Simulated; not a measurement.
Species: the californium ion Cf16+. Configuration: [Hg] 5f2.

Calculated with a radial shooting solver on a logarithmic mesh with Libxc functionals: Dirac Kohn-Sham, exchange-only PBE, spin-unpolarised, spherical densities, finite nucleus; open shells fill j = l - 1/2 first; Fermi nuclear charge, rms radius 5.84 fm (estimated from 0.836 A^(1/3) + 0.57 fm).

Energy parts (Ry):
total: -65991.6593
kinetic: 83817.1929
electron-nucleus: -171209.0987
Hartree: 22442.9587
exchange: -1042.7122

Orbitals (lengths in bohr, moments of r in powers of bohr):
orbital  occ.  eigenvalue (Ry)  <1/r>
1s1/2       2        -9953.493  137.7
2s1/2       2        -1923.824  35.37
2p1/2       2        -1862.588  35.41
2p3/2       4        -1475.559  24.53
3s1/2       2        -512.5436  12.77
3p1/2       2        -483.9895  12.70
3p3/2       4        -393.3265  9.810
3d3/2       4        -348.1239  9.713
3d5/2       6        -330.4364  9.172
4s1/2       2        -152.0494  5.488
4p1/2       2        -138.8108  5.384
4p3/2       4        -114.3589  4.394
4d3/2       4        -93.35039  4.221
4d5/2       6        -88.95399  4.031
4f5/2       6        -61.31281  3.790
4f7/2       8        -60.10285  3.719
5s1/2       2        -51.70421  2.510
5p1/2       2        -46.23393  2.406
5p3/2       4        -39.76233  2.044
5d3/2       4        -31.55790  1.858
5d5/2       6        -30.52602  1.790
5f5/2       2        -20.96752  1.486
5f7/2       0        -20.75489  1.465
6s1/2       2        -23.28533  1.252

The highest occupied level is 5f5/2 at -285.28 eV. The density falls to 0.001 e/bohr^3 at r = 2.13 bohr. Summed over all electrons, <r^2> = 18.18 bohr^2, which gives a Langevin (diamagnetic) susceptibility term of -14.4 x 10^-6 cm^3/mol. The electron density at the nucleus is 1.028e+07 e/bohr^3. For comparison, the ionisation energy in NIST's Atomic Spectra Database is 310 eV (theoretical). In exact Kohn-Sham theory the highest level is minus the ionisation energy, but local and semilocal functionals leave it too shallow, through self-interaction and a potential that decays too fast; potentials with the right tail come closer.

Beside tabulated values, note that spin-unpolarised runs miss the spin-polarisation part of the exchange energy of open shells.

Cost: the calculation behind this needed 0.18 s of wall time on one thread (processor not recorded).
